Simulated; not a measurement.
Sg V, configuration [Rn] 5f14 6d2. Calculated with a radial shooting solver on a logarithmic mesh with Libxc functionals: Dirac Kohn-Sham, LDA (Slater exchange, Perdew-Zunger correlation), spin-unpolarised, spherical densities, finite nucleus; open shells fill j = l - 1/2 first; Fermi nuclear charge, rms radius 5.97 fm (estimated from 0.836 A^(1/3) + 0.57 fm).

Normalised radial functions P(r) = r R(r) (large component), r in bohr:

r           5d5/2    6p1/2    6p3/2
0.001007   0.0000   0.0288   0.0023
0.001172   0.0001   0.0325   0.0030
0.001365   0.0001   0.0368   0.0040
0.001576   0.0001   0.0413   0.0051
0.001835   0.0002   0.0468   0.0067
0.002136   0.0003   0.0531   0.0087
0.002487   0.0004   0.0603   0.0113
0.002895   0.0006   0.0686   0.0146
0.003371   0.0010   0.0781   0.0188
0.003893   0.0015   0.0883   0.0239
0.004532   0.0022   0.1005   0.0305
0.005276   0.0034   0.1142   0.0387
0.006142   0.0051   0.1294   0.0487
0.00715    0.0077   0.1458   0.0609
0.008258   0.0112   0.1624   0.0746
0.009613   0.0166   0.1802   0.0912
0.01119    0.0245   0.1974   0.1100
0.01303    0.0357   0.2125   0.1305
0.01517    0.0516   0.2234   0.1516
0.01752    0.0722   0.2275   0.1707
0.02039    0.1015   0.2222   0.1875
0.02374    0.1405   0.2035   0.1977
0.02764    0.1907   0.1681   0.1972
0.03217    0.2530   0.1136   0.1817
0.03716    0.3225   0.0443   0.1494
0.04326    0.4038  -0.0443   0.0947
0.05036    0.4859  -0.1403   0.0196
0.05862    0.5567  -0.2295  -0.0698
0.06825    0.5986  -0.2926  -0.1609
0.07945    0.5904  -0.3078  -0.2348
0.09176    0.5169  -0.2621  -0.2684
0.1068     0.3558  -0.1446  -0.2457
0.1244     0.1100   0.0299  -0.1539
0.1448    -0.1954   0.2230  -0.0027
0.1685    -0.5068   0.3757   0.1732
0.1946    -0.7377   0.4257   0.3121
0.2266    -0.8354   0.3380   0.3713
0.2638    -0.7241   0.1094   0.2999
0.3071    -0.3929  -0.1985   0.0997
0.3575     0.1035  -0.4772  -0.1730
0.4129     0.6246  -0.6074  -0.4089
0.4806     1.0978  -0.5293  -0.5337
0.5595     1.3809  -0.2312  -0.4650
0.6514     1.4267   0.2030  -0.2060
0.7583     1.2657   0.6426   0.1709
0.8758     0.9985   0.9535   0.5381
1.02       0.6869   1.1041   0.8396
1.187      0.4161   1.0692   0.9921
1.382      0.2209   0.8979   0.9854
1.609      0.1016   0.6623   0.8525
1.873      0.0399   0.4296   0.6501
2.163      0.0140   0.2515   0.4473
2.518      0.0038   0.1237   0.2643
2.931      0.0008   0.0514   0.1345
3.412      0.0001   0.0176   0.0578
3.972      0.0000   0.0049   0.0205
4.588      0.0000   0.0011   0.0062
5.341      0.0000   0.0002   0.0014
6.218      0.0000   0.0000   0.0002

5d5/2: eigenvalue -223.91 eV, 2 radial nodes at r = 0.132, 0.347 bohr, <r> = 0.674 bohr, 90 % of the charge inside 0.976 bohr. 6p1/2: eigenvalue -100.48 eV, 4 radial nodes at r = 0.0402, 0.121, 0.279, 0.609 bohr, <r> = 1.17 bohr, 90 % of the charge inside 1.68 bohr. 6p3/2: eigenvalue -74.663 eV, 4 radial nodes at r = 0.0521, 0.145, 0.325, 0.710 bohr, <r> = 1.41 bohr, 90 % of the charge inside 2.02 bohr.

Time and hardware: the run behind this needed 0.19 s of wall time on one thread (processor not recorded).
